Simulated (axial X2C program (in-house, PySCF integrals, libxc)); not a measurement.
**DsH along the bond: PBE0, two-component**

All values were computed with an in-house all-electron X2C program for linear molecules (integrals from PySCF). Two-component (2c) means X2C with spin–orbit coupling and atomic mean-field two-electron Coulomb and Gaunt terms. Basis: Ds dyall-cv3z [14s16p12d9f4g], H dyall-v3z [6s2p1d] (cores contracted in-house); Gaussian nuclei, density fitting, unrestricted open shells. Masses: Ds 281 u (mass number), H 1.008 u.

State: Ω = 5/2 (⟨Sz⟩ = 0.51, ⟨Lz⟩ = 1.99 at PBE0). Dipoles are positive if H is the positive end.

```
R (Å)   μ (D)  HOMO (eV)  LUMO (eV)
1.353  -0.321      -6.73      -3.10
1.415  -0.292      -6.71      -3.11
1.462  -0.270      -6.69      -3.12
1.508  -0.248      -6.69      -3.13
1.555  -0.226      -6.68      -3.14
1.609  -0.206      -6.68      -3.16
1.664  -0.188      -6.68      -3.18
1.734  -0.171      -6.69      -3.21
1.819  -0.164      -6.71      -3.25
1.944  -0.180      -6.76      -3.33
```

Question: The minimum lies at 1.553 Å. What is the dipole moment there, and its slope?

Answer: At PBE0, 2c, with the sign and origin stated: μ = -0.23 D, dμ/dR = 0.44 D/Å.

Occupations by symmetry block were frozen at the best pattern of an incomplete PBE0 search. Density functionals use the spin component along the axis (collinear). Without a current term, density functionals place determinants with orbital angular momentum somewhat too high.

A run of the calculation behind this (2 atoms in its input) needed 13 s of wall time on one thread of Intel Xeon at 2.3 GHz. The host was shared with other jobs, which can slow a run.
